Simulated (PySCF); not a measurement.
States of one metal complex from SC-NEVPT2 in the d shell, PySCF, above the ground state:

| 2S+1 | degeneracy | energy / cm⁻¹ | f (electric dipole) |
| --- | --- | --- | --- |
| 4 | 1 | 0 | – |
| 2 | 2 | 16049 | – |
| 2 | 3 | 16796 | – |
| 2 | 3 | 24869 | – |
| 4 | 3 | 29707 | 0 |
| 4 | 3 | 37792 | 0 |
| 2 | 1 | 42519 | – |
| 2 | 3 | 44633 | – |
| 2 | 3 | 45570 | – |
| 2 | 2 | 46943 | – |
| 2 | 3 | 50682 | – |
| 2 | 3 | 55056 | – |

Q: Which of these complexes, all computed at model or optimised geometries, gave the data?
A. [V(NCH)4]2+ (d3, tetrahedral)
B. [Mo(NCH)3]3+ (d3, trigonal planar)
C. [Cr(CN)6]3- (d3, octahedral)
D. CoCl2 (d7, linear)

A: C. [Cr(CN)6]3- (d3, octahedral) has 4A2g, then 2Eg at 16049, 2T1g at 16796 cm⁻¹ (NEVPT2). The others: CoCl2 (d7, linear) has 4Φg, then 4Δg at 137, 4Σg- at 1919 cm⁻¹ (NEVPT2); [V(NCH)4]2+ (d3, tetrahedral) has 4T1, then 4T2 at 5185, 2E at 7608 cm⁻¹ (NEVPT2); [Mo(NCH)3]3+ (d3, trigonal planar) has 4A2', then 2E'' at 7604, 2A2' at 10635 cm⁻¹ (NEVPT2).

The d shell alone is too small an active space for [Mo(NCH)3]3+ (an active orbital has only 0.66 squared overlap with the free ion's shell): its levels, fitted parameters, g values and moments show what this model gives and aren't sound predictions.

On [Cr(CN)6]3-: NEVPT2 lifts 4T2g from 24306 to 29707 cm⁻¹; on the d shell alone it tends to overshoot states that fill the eg-type orbitals. An active orbital has only 0.72 squared overlap with the free ion's shell, so the metal shell alone is a small active space here. NEVPT2 on the d shell alone tends to put d–d bands too high for such charged or covalently bound ions.

Time and hardware: 4 timed runs behind this (inputs of 3 to 13 atoms) took 3.8 to 38 s of wall time each, on one thread of Arm Neoverse N1 or Arm Neoverse V2. The hosts were shared with other jobs, which can slow a run.
